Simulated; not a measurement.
Geometry (Å), basis def2-SVP:
```xyz
4

F     -1.12166    -0.97894     0.01107
C     -0.37833     0.02860     0.00230
F     -0.96179     1.13646     0.00160
Cl     1.23653    -0.09348    -0.00752
```

Output of a run of the program:

```
WARN dft: RAYON_NUM_THREADS=1 ignored (pool sized by the plan → 1); use --threads N
Functional definition: PBE0
integrals: 0.01 GiB planned
569 factors; integrals over basis functions are off by at most 1.5e-3 eV
mean field: 0.16 GiB planned
mean field evaluation 1: about -18958.8120 eV, gradient 5.4e1 eV
mean field evaluation 2: about -18951.7665 eV, gradient 8.7e1 eV
mean field evaluation 4: about -18963.3644 eV, gradient 2.9e0 eV
mean field evaluation 8: about -18963.5664 eV, gradient 1.5e-1 eV
mean field evaluation 16: about -18963.5665 eV, gradient 2.3e-5 eV
mean field -18963.56651130 eV, -696.8982153234 hartree, gradient 1.2e-5 eV, S^2 0.000000; 0 other end points of the search recorded, 0 dependent functions left out
reference -18963.56652159 eV, -696.8982157013 hartree; 20, 20 occupied and 40, 40 virtual orbitals, 569 factors
Total energy: -18963.56652159 eV, -696.8982157013 hartree
```

Write an input that produces this run.

This is not unique; one that fits is 
Input:
```yaml
crystal:
  periodic: [false, false, false]
  atoms:
    - {symbol: F, position_ang: [-1.12166388, -0.97894471, 0.01107268]}
    - {symbol: C, position_ang: [-0.37832909, 0.02860251, 0.00230053]}
    - {symbol: F, position_ang: [-0.96179234, 1.13645859, 0.00159634]}
    - {symbol: Cl, position_ang: [1.23653415, -0.09348471, -0.00751908]}
basis:
  gaussian:
    orbitals: def2-SVP
hamiltonian:
  xc: {name: PBE0}
total_charge: 1
```
